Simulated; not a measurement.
Consider the redistribution: `F[SiH](Cl)O[SiH3]` + `C[SiH2]B[SiH3]` → `C[SiH2][SiH](F)Cl` + `[SiH3]BO[SiH3]`.

Computed with an electronic-structure code on PBE0-D4/def2-TZVP structures; ΔE is electronic, products minus reactants. CCSD(T)/CBS adds triple-zeta CCSD(T) − MP2 to the extrapolated MP2 energy (def2 sets, frozen cores). DFT in def2-TZVPP. B3LYP here is the variant with VWN-RPA as its local correlation; programs differ in this. Each species was taken in one conformer, which may not be the lowest.

CCSD(T)/CBS gives -6.2 kJ/mol.

(1) Another level gave +3.4 kJ/mol. Which?
A. r2SCAN/def2-TZVPP
B. B3LYP/def2-TZVPP
C. HF/def2-TZVPP
D. PBE-D4/def2-TZVPP

Largest T1 diagnostic among the species: 0.014.

Results:

(1) C. HF/def2-TZVPP 3.4, B3LYP -17.5, PBE-D4 -25.7, r2SCAN -10.0 kJ/mol.

In def2-TZVPP, CCSD(T) changes the Hartree–Fock value by −10.5 kJ/mol (the triples alone add −3.2 kJ/mol) and MP2 changes it by −9.8 kJ/mol. From PBE to PBE0 (25 % exact exchange), in def2-TZVPP and without D4, ΔE moves by +8.8 kJ/mol.

CCSD(T)/CBS has its own doubt, a few kJ/mol and more with outer-core shells, so smaller differences from it don't rank the levels.

Wall times of runs on species here (9 to 13 atoms): PBE-D4/def2-TZVPP single point (4 runs), 2.2 to 4.4 s each; CCSD(T)/def2-TZVPP single point (4 runs), 2 to 9.7 min each. They ran on 2 to 4 threads of Arm Neoverse N1 or Arm Neoverse V2. The hosts were shared, so the times are rough. The program was a development build.
